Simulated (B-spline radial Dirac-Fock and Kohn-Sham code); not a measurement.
No⁵⁺: N4-O23O23 lines in intermediate coupling

System: No⁵⁺, configuration [Rn] 5f11.

The run's input, task.json:

```json
{"items": [{
  "Z": 102,
  "q": 5,
  "cfg": [[1, 0, 2], [2, 0, 2], [2, 1, 6], [3, 0, 2], [3, 1, 6], [3, 2, 10], [4, 0, 2], [4, 1, 6], [4, 2, 10], [4, 3, 14], [5, 0, 2], [5, 1, 6], [5, 2, 10], [5, 3, 11], [6, 0, 2], [6, 1, 6]],
  "A": 259,
  "rrms": 5.8989,
  "do": ["binding", "quiet", "double"]
}]}
```

Run with: `python xray_run.py task.json out`

Model: Dirac-Fock ΔSCF + Breit + QED. Program: a radial B-spline solver. The two-hole levels come from diagonalising the Coulomb interaction among the jj configurations; intensities are independent-particle Coulomb rates. Kinetic energies are from the vacuum level. Correlation and solid-state effects are left out. Open outer shells are spectators and are not coupled to the holes.

| kinetic energy (eV) | J | leading jj holes (weight) | leading LS term (weight) | intensity (%) |
| --- | --- | --- | --- | --- |
| 230.1 | 0 | O2O2 (1.00) | ³P0 (0.64) | 24.1 |
| 342.0 | 2 | O2O3 (1.00) | ¹D2 (0.69) | 57.2 |
| 345.2 | 1 | O2O3 (1.00) | ³P1 (1.00) | 2.1 |
| 447.8 | 0 | O3O3 (1.00) | ¹S0 (0.64) | 1.6 |
| 454.3 | 2 | O3O3 (1.00) | ³P2 (0.69) | 15.0 |

The strongest line, by its leading LS label ¹D2, lies at 342.0 eV. The mean weight of the leading component is 1.00 in jj and 0.73 in LS coupling, so jj labels describe these levels better.

Run: 96 s of CPU time on 1 thread of Neoverse-N1 (shared host), peak memory 0.64 GiB.

Values without a named source are computed, but for edge energies of neutral atoms, which are taken from tables.
